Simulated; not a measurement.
One change: `C[O][Mg][Cl]` becomes `C[O][Mg][SH]`.

PBE0-D4/def2-TZVP geometries, multiplicity 1. Each molecule was computed in one conformer, which needn't be the lowest.

| property | `C[O][Mg][Cl]` |
| --- | --- |
| HOMO–LUMO gap (B3LYP/def2-TZVPP) / eV | 5.52 |
| size of the dipole moment (ωB97M-V/def2-TZVPP) / D | 1.68 |
| HOMO–LUMO gap (ωB97M-V/def2-TZVPP) / eV | 9.81 |
| HOMO energy (PBE0/def2-TZVPP) / eV | -7.44 |
| LUMO energy (PBE/def2-TZVPP) / eV | -2.15 |
| LUMO energy (B3LYP/def2-TZVPP) / eV | -1.71 |

(1) What does the change do to each property? (An estimate is asked.)

Results:

(1) The program gave:
```tsv
property	`C[O][Mg][SH]`	shift
HOMO–LUMO gap (B3LYP/def2-TZVPP) / eV	5.33	-0.19
size of the dipole moment (ωB97M-V/def2-TZVPP) / D	1.27	-0.41
HOMO–LUMO gap (ωB97M-V/def2-TZVPP) / eV	9.39	-0.42
HOMO energy (PBE0/def2-TZVPP) / eV	-7.13	0.31
LUMO energy (PBE/def2-TZVPP) / eV	-1.99	0.16
LUMO energy (B3LYP/def2-TZVPP) / eV	-1.55	0.16
```

With PBE0 the HOMO rises by 0.31 eV and the LUMO rises by 0.14 eV, so the gap narrows by about 0.17 eV. PBE moves the HOMO by 0.19 eV and ωB97M-V by 0.56 eV. Dipoles are sizes alone; their direction can turn.

B3LYP here is the variant with VWN-RPA as its local correlation; programs differ in this.

Positive LUMOs are unbound, so they and the gaps depend on the basis.

Wall times of runs on species here (7 to 8 atoms): PBE0-D4/def2-TZVPP single point (2 runs), 0.8 to 1.5 s each; B97M-V/def2-TZVPP single point (2 runs), 2.1 to 4.5 s each; PBE0-D4/def2-TZVP relaxation (2 runs), 6.5 to 14 s each; PBE0-D4/def2-TZVP vibrational analysis (2 runs), 26 to 52 s each. They ran on 2 to 4 threads of Intel Xeon 6975P-C (where recorded). Some hosts were shared, and the program was a development build.
